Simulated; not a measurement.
Total energies of (LiMe)2 ring (C2H6Li2) from the program at PBE0-D4/def2-TZVP, gas phase (1 Eh = 27.2114 eV = 2625.5 kJ/mol). The reference geometry is relaxed at PBE0-D4/def2-TZVP.

```json
{"state": "charge 0 singlet", "geometry": "reference", "energy (Eh)": "-94.74815"}
{"state": "charge 1 doublet", "geometry": "reference", "energy (Eh)": "-94.46756"}
{"state": "free Li atom (doublet)", "geometry": "–", "energy (Eh)": "-7.46705"}
{"state": "free C atom (triplet)", "geometry": "–", "energy (Eh)": "-37.80537"}
{"state": "free H atom (doublet)", "geometry": "–", "energy (Eh)": "-0.50104"}
```

Problem. Work out the vertical ionisation energy to the doublet.

Solution. E(charge 1 doublet) − E(charge 0 singlet) = -94.46756 − (-94.74815) = 0.28059 Eh = 7.64 eV. For comparison, −ε of the highest occupied level is 5.57 eV at this level, 2.07 eV less.

Problem. What is the binding energy per atom against free atoms?

Solution. Atoms: 2 × (-7.46705) + 2 × (-37.80537) + 6 × (-0.50104) = -93.55108 Eh. Binding: -93.55108 − (-94.74815) = 1.19707 Eh = 32.57 eV, or 3.26 eV for each of 10 atoms (no zero-point energy, no counterpoise term).

Of two timed runs behind this (PBE0-D4/def2-TZVP single point; inputs of 10 atoms), the shorter needed 1.2 s of wall time and the longer 1.4 s, on 4 threads of Arm Neoverse V1. Launch command: `dft run in.yaml --threads 4 --pin off --events-out ev --progress --plain --max-ram 3916MiB`. The hosts were shared with other jobs. The program was a development build.
